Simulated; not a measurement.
Q: The rutherfordium ion Rf4+, [Rn] 5f14. All-electron calculation, non-relativistic Kohn-Sham, exchange-only PBE, spin-polarised, spherical densities, point nucleus. Program: a radial shooting solver on a logarithmic mesh with Libxc functionals. Every spin shell is full or empty, so the densities are truly spherical. Functionals are evaluated on that one density, not self-consistently. Rank these orbital-free kinetic functionals by their error against the exact value of the orbitals, and give that value: Thomas-Fermi, von Weizsacker, TF + vW, TF + vW/9, TF + vW/5, LC94, APBEK, revAPBEK, Perdew 92, Thakkar, LKT, PG1, DePristo-Kress, Ernzerhof.

A: Exact: 34332.4 hartree. From best to worst, with 100 (|E| - |E exact|)/|E exact| (equal figures are ties): LC94 +0.04, APBEK +0.06, revAPBEK +0.18, DePristo-Kress -0.19, Ernzerhof -0.45, Perdew 92 -0.62, TF + vW/9 -0.63, Thakkar -0.84, TF + vW/5 +2.25, Thomas-Fermi -4.23, PG1 +11.22, LKT +14.43, TF + vW +28.17, von Weizsacker -67.60.

The calculation behind this took 0.47 s of wall time on one thread (processor not recorded).
